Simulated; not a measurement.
Dispersion coefficients C6 (hartree bohr^6) between ground-configuration atoms and ions, from the Casimir-Polder integral (3/pi) of alpha_A(iw) alpha_B(iw). Calculated with a radial shooting solver on a logarithmic mesh with Libxc functionals: scalar-relativistic Kohn-Sham, LDA (Slater exchange, VWN5 correlation), spin-polarised, spherical densities, finite nucleus; open shells are filled with parallel spins first (spin-orbit coupling, left out, can overturn this in heavy ions); Fermi nuclear charge, rms radius of each element as measured or else 0.836 A^(1/3) + 0.57 fm. Response by self-consistent Sternheimer equations with the Hartree and adiabatic LDA kernel, the relativistic mass of each level held fixed and spin-orbit coupling left out. For heavy and open-shell atoms this level of theory can miss by tens of per cent.

C6,Eu+,Pb,H,Nb,Ni+,Ba,Sg+,W+,C,Ra3+
Eu+,615.3,,,,,,,,,
Pb,678.7,766.8,,,,,,,,
H,73.88,85.56,9.822,,,,,,,
Nb,772.9,856.1,93.81,973.8,,,,,,
Ni+,126.5,148.5,17.05,158.6,32.41,,,,,
Ba,1613,1721,181.4,2023,296.0,4452,,,,
Sg+,449.9,524.4,60.11,567.5,109.6,1079,377.6,,,
W+,399.9,461.5,52.47,504.4,94.21,976.4,327.1,284.7,,
C,170.8,199.1,22.96,216.3,40.85,412.5,142.3,123.6,54.08,
Ra3+,177.7,213.9,25.03,221.9,50.33,392.6,165.7,140.5,61.18,81.55

Static polarisabilities (bohr^3): Eu+ ([Xe] 4f7 6s1) 71.38, Pb ([Hg] 6p2) 66.72, H (1s1) 6.061, Nb ([Kr] 4d4 5s1) 88.00, Ni+ ([Ar] 3d9) 9.230, Ba ([Xe] 6s2) 238.6, Sg+ ([Rn] 5f14 6d3 7s2) 34.98, W+ ([Xe] 4f14 5d4 6s1) 33.41, C ([He] 2s2 2p2) 13.37, Ra3+ ([Hg] 6p5) 10.48. The combination rule 2 Ca Cb / ((alpha_b/alpha_a) Ca + (alpha_a/alpha_b) Cb) gives 209.0 for Nb-C, against 216.3 from the integral.

Run times: 10 timed runs behind this took 0.06 to 2.1 s of wall time each (median 1.3 s), on one thread (processor not recorded).
